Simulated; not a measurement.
Values are calculated unless marked as measured or tabulated.
Ac LXXVII, 13 electrons, occupied as [Ne] 3s2 3p1. Level of theory: Dirac Kohn-Sham, BLYP, spin-unpolarised, spherical densities, finite nucleus; open shells fill j = l - 1/2 first; Fermi nuclear charge, rms radius 5.6697 fm (a radial shooting solver on a logarithmic mesh with Libxc functionals).

Normalised radial functions P(r) = r R(r) (large component), r in bohr:

| r | 3p1/2 |
|---|---|
| 0.001071 | 0.0982 |
| 0.001487 | 0.1349 |
| 0.002048 | 0.1859 |
| 0.00282 | 0.2593 |
| 0.003883 | 0.3652 |
| 0.005348 | 0.5169 |
| 0.007423 | 0.7348 |
| 0.01022 | 1.0169 |
| 0.01408 | 1.3540 |
| 0.01939 | 1.6804 |
| 0.0267 | 1.8420 |
| 0.03677 | 1.5872 |
| 0.05104 | 0.6343 |
| 0.07029 | -0.9292 |
| 0.0968 | -2.4706 |
| 0.1333 | -2.9654 |
| 0.1836 | -2.0797 |
| 0.2548 | -0.7754 |
| 0.3509 | -0.1366 |
| 0.4833 | -0.0089 |

3p1/2: eigenvalue -10610.1 eV, 1 radial node at r = 0.0588 bohr, <r> = 0.133 bohr, 90 % of the charge inside 0.200 bohr.

Time and hardware: the calculation behind this took 0.07 s (wall time) on one thread (processor not recorded).
